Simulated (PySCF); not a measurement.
**Steps of a relaxation of Hg(OH)2(CO)2**

Hg(OH)2(CO)2 (singlet). PySCF 2.14.0, RKS B3LYP, Hg def2-SVP with ECP60, O def2-SVP, H def2-SVP, C def2-SVP; non-relativistic Hamiltonian with scalar-relativistic core potentials where named; density fitting; no spin-orbit coupling. Origin of the start: template. Columns: position (Å) and force (eV/Å). Energies are counted from the last step; some of the 60 steps are shown. Forces carry noise of the integration grid, about 0.01 to 0.03 eV/Å.

Run from Python with OMP_NUM_THREADS=2. Where DIIS fails, smearing, a level shift and second-order steps follow.
It took 5.6 min on 2 threads of Arm Neoverse V2, on a shared host, from the converged density of the start.

```xyz
9
step 0  E = 5.896 eV
Hg    0.0000    0.0000    0.1710     0.00    0.00   -5.80
O     1.0466    1.0466    1.2176     4.77    5.17    5.65
H     1.8137    1.5662    1.4897    -0.28   -0.44   -0.51
O    -1.0466   -1.0466    1.2176    -4.77   -5.17    5.65
H    -1.8137   -1.5662    1.4897     0.28    0.44   -0.51
C     1.1579   -1.1579   -0.9869     3.29   -3.47   -3.54
O     1.8219   -1.8219   -1.6509    -1.17    1.26    1.30
C    -1.1579    1.1579   -0.9869    -3.29    3.47   -3.54
O    -1.8219    1.8219   -1.6509     1.17   -1.26    1.30
```

```xyz
9
step 20  E = 0.075 eV
Hg    0.0000    0.0000    1.5036     0.00    0.00    0.02
O     1.1243    1.6327    1.6113    -0.01   -0.05   -0.05
H     1.7919    1.5833    0.9105    -0.01    0.02    0.03
O    -1.1243   -1.6327    1.6113     0.01    0.05   -0.05
H    -1.7919   -1.5833    0.9105     0.01   -0.02    0.03
C     1.5682   -1.5842   -1.3184     0.38   -0.47   -0.26
O     2.1681   -2.4182   -1.8001    -0.36    0.47    0.27
C    -1.5682    1.5842   -1.3184    -0.38    0.47   -0.26
O    -2.1681    2.4182   -1.8001     0.36   -0.47    0.27
```

```xyz
9
step 39  E = 0.043 eV
Hg    0.0000    0.0000    1.2518     0.00    0.00    0.01
O     1.0402    1.6889    1.3098    -0.04   -0.01    0.02
H     1.8853    1.5382    0.8623     0.03    0.01   -0.02
O    -1.0402   -1.6889    1.3098     0.04    0.01    0.02
H    -1.8853   -1.5382    0.8623    -0.03   -0.01   -0.02
C     1.9746   -1.7001   -1.0033     0.04   -0.12   -0.08
O     2.1525   -2.6173   -1.6395    -0.03    0.11    0.08
C    -1.9746    1.7001   -1.0033    -0.04    0.12   -0.08
O    -2.1525    2.6173   -1.6395     0.03   -0.11    0.08
```

**Question.** Where does the relaxation end?

**Answer.** It stopped unconverged at step 59:
```xyz
9
step 59  E = 0
Hg    0.0000    0.0000    0.6756
O     0.5621    1.9072    0.7376
H     1.3890    2.0097    0.2386
O    -0.5621   -1.9072    0.7376
H    -1.3890   -2.0097    0.2386
C     2.1625   -2.3818   -0.4044
O     2.2249   -3.4564   -0.7544
C    -2.1625    2.3818   -0.4044
O    -2.2249    3.4564   -0.7544
```
